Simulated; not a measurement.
Values are calculated unless marked as measured or tabulated.
Question: These are the eigenvalues of the occupied orbitals of an atom or ion with whole-number occupations (Ry). Code: a radial shooting solver on a logarithmic mesh with Libxc functionals. Model: Dirac Kohn-Sham, BP86, spin-unpolarised, spherical densities, finite nucleus; Fermi nuclear charge, rms radius of each element as measured or else 0.836 A^(1/3) + 0.57 fm.

orbital  eigenvalue
1s1/2     -13391.96
2s1/2     -2696.076
2p1/2     -2625.854
2p3/2     -1906.508
3s1/2     -717.9937
3p1/2     -683.4683
3p3/2     -510.3371
3d3/2     -455.7995
3d5/2     -425.5252
4s1/2     -202.3558
4p1/2     -185.5058
4p3/2     -136.5731
4d3/2     -110.2113
4d5/2     -102.1517
4f5/2     -67.51935
4f7/2     -65.16732
5s1/2     -51.02529
5p1/2     -43.57312
5p3/2     -29.79864
5d3/2     -18.91060
5d5/2     -16.93949
6s1/2      -8.60223
6p1/2      -6.01303
5f5/2      -4.25230
5f7/2      -3.85859
6p3/2      -3.33161
7s1/2      -0.59837
6d3/2      -0.53955
6d5/2      -0.36350

Which element is it, and in what charge state? The configuration may be excited. Open shells, if any, fill j = l - 1/2 first.

Answer: Z = 110, darmstadtium, charge 0: Ds in [Rn] 5f14 6d9 7s1. The list shows which subshells hold electrons but not how many an open one holds; the 1s level, -6696 hartree, gives Z - s = 115.7 by -(Z - s)^2/2, which with screening and relativity narrows Z to a few neighbours, and the depths of the outer levels then fix element, charge and occupations together.

The calculation behind this took 0.26 s of wall time on one thread (processor not recorded).
